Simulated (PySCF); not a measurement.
def2 core potentials replace the inner electrons of Bi.

Excitations are Tamm–Dancoff values on a coarser integration grid. The basis has no diffuse functions, so Rydberg states are missing or too high.

Cartesian coordinates (Å):
```xyz
36

C      2.2685    -0.2539    -1.7213
H      2.5645    -0.1271    -0.6706
H      2.5241    -1.2682    -2.0592
H      2.7798     0.4902    -2.3467
C      0.1403     2.3302    -1.6528
H      0.9458     2.7099    -2.2956
H     -0.8173     2.7859    -1.9421
H      0.3588     2.5621    -0.6010
Bi    -0.0138     0.0401    -1.8767
C     -2.2065     0.2838    -5.0750
H     -2.5429     1.2827    -4.7629
H     -2.4920     0.1101    -6.1223
H     -2.6622    -0.4820    -4.4327
C      0.1005    -2.1343    -5.0650
H     -0.6948    -2.5508    -4.4320
H     -0.0717    -2.4161    -6.1134
H      1.0781    -2.5153    -4.7372
Bi     0.0934     0.1694    -4.9000
C      2.2047    -0.2805     5.0773
H      2.5433    -1.2786     4.7649
H      2.6599     0.4865     4.4360
H      2.4885    -0.1070     6.1250
C     -0.1067     2.1333     5.0662
H      0.6888     2.5518     4.4346
H     -1.0845     2.5129     4.7374
H      0.0636     2.4146     6.1151
Bi    -0.0951    -0.1702     4.8995
C     -2.2680     0.2499     1.7197
H     -2.5628     0.1229     0.6687
H     -2.7778    -0.4959     2.3443
H     -2.5265     1.2633     2.0580
C     -0.1329    -2.3286     1.6510
H     -0.9381    -2.7109     2.2926
H     -0.3497    -2.5603     0.5988
H      0.8256    -2.7820     1.9409
Bi     0.0150    -0.0382     1.8765
```
Charge 0, multiplicity 1.

Task: Predict the HOMO–LUMO gap, S1 excitation (TDA) and total energy from CAM-B3LYP-D3(BJ)/def2-SVP // B3LYP-D3(BJ)/def2-SVP (PySCF 2.14.0).

Result: 
The HOMO–LUMO gap is 5.76 eV and the S1 excitation (TDA) is 4.13 eV. The total energy is -1177.2794 Ha.
